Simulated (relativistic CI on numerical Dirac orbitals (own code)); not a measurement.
## Radial parameters of At¹³⁺

Method of calculation: Dirac-Coulomb-Breit CI, KLI orbitals optimised for each configuration, QED by a radiative potential, unscaled Slater integrals (own radial code, finite nucleus).

Slater integrals F^k, G^k are unscaled and averaged over j, outside the closed core [Kr] 4d10 4f14; ζ comes from projecting the Hamiltonian with its Breit term on Σ l·s of the shell.

- 5s²5p⁶5d⁴: F^2(5d,5d) = 108100, F^4(5d,5d) = 74175, ζ(5d) = 16347 cm⁻¹; <r>(5d) = 0.9793, <r^2>(5d) = 1.077 (bohr units).
- 5s²5p⁶5d³5f: F^2(5d,5d) = 108270, F^4(5d,5d) = 74284, ζ(5d) = 16581, F^2(5d,5f) = 89714, F^4(5d,5f) = 59558, G^1(5d,5f) = 108010, G^3(5d,5f) = 68108, G^5(5d,5f) = 49186, ζ(5f) = 1526.6 cm⁻¹; <r>(5d) = 0.9769, <r^2>(5d) = 1.072, <r>(5f) = 1.226, <r^2>(5f) = 1.703 (bohr units).
- 5s²5p⁵5d⁵: ζ(5p) = 177520, F^2(5d,5d) = 108280, F^4(5d,5d) = 74304, F^2(5p,5d) = 113190, G^1(5p,5d) = 139700, G^3(5p,5d) = 88734, ζ(5d) = 16535 cm⁻¹; <r>(5p) = 0.8465, <r^2>(5p) = 0.8021, <r>(5d) = 0.9772, <r^2>(5d) = 1.073 (bohr units).

**Question.** Give the Racah parameters of the d shell in 5s²5p⁶5d⁴.

**Answer.** B = F²/49 − 5F⁴/441 = 1365 cm⁻¹ and C = 35F⁴/441 = 5887 cm⁻¹.

In this model ζ of a weakly bound d, f or g electron outside closed shells comes out too small, for d by up to a factor of two or three and at times with the wrong sign; that of an outer p electron is too small as well.

Averages of the first 10 configurations, taken without configuration mixing, which lowers the lowest level and can move excited configurations by several eV; other configurations of the list can lie among them:

```csv
Configuration,Parity,States,Average energy above the lowest level (eV)
5s²5p⁶5d⁴,even,210,14.2
5s²5p⁶5d³5f,odd,1680,102.0
5s²5p⁵5d⁵,odd,1512,106.9
5s²5p⁶5d³6s,even,240,72.9
5s²5p⁶5d³6p,odd,720,99.0
5s²5p⁶5d³5g,even,2160,162.6
5s5p⁶5d⁵,even,504,183.9
5s²5p⁶5d²6s6p,odd,540,159.2
5s²5p⁶5d²5f6s,odd,1260,162.4
5s²5p⁶5d³6d,even,1200,132.8
```

Timing: the calculation behind this needed 3.4 s on one thread of Arm Neoverse N1. The host was shared, so the time is rough.
